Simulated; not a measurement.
Two isomers of C2H10BNSi: A = `BCN[SiH2]C`, B = `CBN[SiH2]C`.

Program: an electronic-structure code. Geometries: PBE0-D4/def2-TZVP. ΔE: electronic, gas phase. CCSD(T)/CBS adds triple-zeta CCSD(T) − MP2 to the extrapolated MP2 energy (def2 sets, frozen cores). Functionals use def2-TZVPP. B3LYP here is the variant with VWN-RPA as its local correlation; programs differ in this. Each species was taken in one conformer, which may not be the lowest.

(1) Which is lower in electronic energy at CCSD(T)/CBS, and by how much? (Estimate.)

(2) Give E(B) − E(A) in kJ/mol with PBE-D4, B2PLYP, CCSD/def2-TZVPP, B3LYP, B3LYP-D4, HF/def2-TZVPP, MP2/def2-TZVPP. (An estimate is asked.)

Largest T1 diagnostic: 0.011.

Results:

(1) Computed: B, by 226.0 kJ/mol.

(2) The calculation gave: PBE-D4 -222.5, B2PLYP -225.1, CCSD/def2-TZVPP -224.7, B3LYP -221.3, B3LYP-D4 -223.5, HF/def2-TZVPP -215.5, MP2/def2-TZVPP -230.4. None reverses the order clearly.

In def2-TZVPP, CCSD(T) changes the Hartree–Fock value by −11.2 kJ/mol (the triples alone add −2.0 kJ/mol) and MP2 changes it by −15.0 kJ/mol.

Wall-clock times of runs on species here (15 atoms): PBE-D4/def2-TZVPP single point (2 runs), 2.8 to 3.8 s each; CCSD(T)/def2-TZVPP single point (2 runs), 13 to 18 min each. They ran on 4 threads of Arm Neoverse V1 or Arm Neoverse V2. The hosts were shared, so the times are rough. The program was a development build.
